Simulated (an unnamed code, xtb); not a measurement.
One start relaxed at several levels (xtb for GFN2-xTB, else the unnamed code in def2-TZVPD; correlated levels with the program's default frozen cores; the unnamed code runs restricted): [GaH2Cl2]−, start shape: tetrahedral.

```xyz
5

Ga     0.0219     0.1585    -0.0248
H      0.4890     1.1486     1.0173
H     -0.2090     0.8768    -1.3344
Cl    -1.8666    -0.7807     0.6441
Cl     1.5646    -1.4032    -0.3023
```
Charge -1, spin multiplicity 1.

MP2 started from a stationary point reached with PBE0/def2-TZVPD. Bonds are judged by distance (1.2 times the sum of covalent radii, 1.32 for bridging hydrogen, 1.5 where pieces are held stiffly; atoms across a flat four-ring of two O, N, S or halogen bridges, and doubly bridged s-block atoms, are not joined).

| level | first stationary point | lowering from it (kcal/mol) | final structure | point group | Cl–Ga bonds (Å) | Ga–H bonds (Å) | lowest mode (cm⁻¹) | rough cost (core-s, shared machine) |
|---|---|---|---|---|---|---|---|---|
| GFN2-xTB | minimum | 0.0 | same bonds, tetrahedral | C2v | 2.142 | 1.575 | 121 | - |
| PBE | minimum | 0.0 | same bonds, distorted tetrahedral with largest angles of 121° and 107° | C2v | 2.292 | 1.596 | 114 | 40 |
| PBE0 | minimum | 0.0 | same bonds, distorted tetrahedral, nearly the same angles as PBE | C2v | 2.270 | 1.588 | 120 | 90 |
| MP2 | minimum | 0.0 | same bonds, distorted tetrahedral, nearly the same angles as PBE | C2v | 2.264 | 1.578 | 124 | 200 (from a pre-relaxed start) |
